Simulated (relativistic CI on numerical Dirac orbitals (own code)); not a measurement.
**Radial parameters of Rf37+**

These numbers are calculated, not measured: Dirac-Coulomb-Breit CI, KLI orbitals optimised for each configuration, model QED (radiative potential, 1s self-energy scaled to tabulated hydrogen-like ionisation energies), unscaled Slater integrals (own radial code, finite nucleus).

Slater integrals F^k, G^k are unscaled and averaged over j, outside the closed core [Kr] 4d10; ζ comes from projecting the Hamiltonian with its Breit term on Σ l·s of the shell.

- 4f¹⁴5s²5p⁵: ζ(5p) = 843320 cm⁻¹; <r>(5p) = 0.5382, <r^2>(5p) = 0.3248 (bohr units).
- 4f¹⁴5s²5p⁴5d: F^2(5p,5p) = 193120, ζ(5p) = 844620, F^2(5p,5d) = 183290, G^1(5p,5d) = 226390, G^3(5p,5d) = 145060, ζ(5d) = 87604 cm⁻¹; <r>(5p) = 0.538, <r^2>(5p) = 0.3246, <r>(5d) = 0.58, <r^2>(5d) = 0.3785 (bohr units).
- 4f¹⁴5s²5p⁴5f: F^2(5p,5p) = 193090, ζ(5p) = 845710, F^2(5p,5f) = 174730, G^2(5p,5f) = 162390, G^4(5p,5f) = 114100, ζ(5f) = 16024 cm⁻¹; <r>(5p) = 0.538, <r^2>(5p) = 0.3246, <r>(5f) = 0.6075, <r^2>(5f) = 0.4186 (bohr units).

Averages of the first 10 configurations, taken without configuration mixing, which lowers the lowest level and can move excited configurations by several eV; other configurations of the list can lie among them:

| Configuration | Parity | States | Average energy above the lowest level (eV) |
| --- | --- | --- | --- |
| 4f¹⁴5s²5p⁵ | odd | 6 | 53.0 |
| 4f¹⁴5s5p⁶ | even | 2 | 261.4 |
| 4f¹⁴5s²5p⁴5d | even | 150 | 265.0 |
| 4f¹⁴5s²5p⁴5f | odd | 210 | 459.9 |
| 4f¹⁴5s5p⁵5d | odd | 120 | 469.9 |
| 4f¹⁴5s²5p⁴5g | even | 270 | 632.7 |
| 4f¹⁴5s5p⁵5f | even | 168 | 665.3 |
| 4f¹³5s²5p⁶ | odd | 14 | 511.0 |
| 4f¹⁴5p⁶5d | even | 10 | 683.4 |
| 4f¹⁴5s²5p³5d5f | even | 2800 | 672.6 |

The run behind this needed 1.1 s on one thread of Arm Neoverse V2. The host was shared with other jobs, which can slow a run.
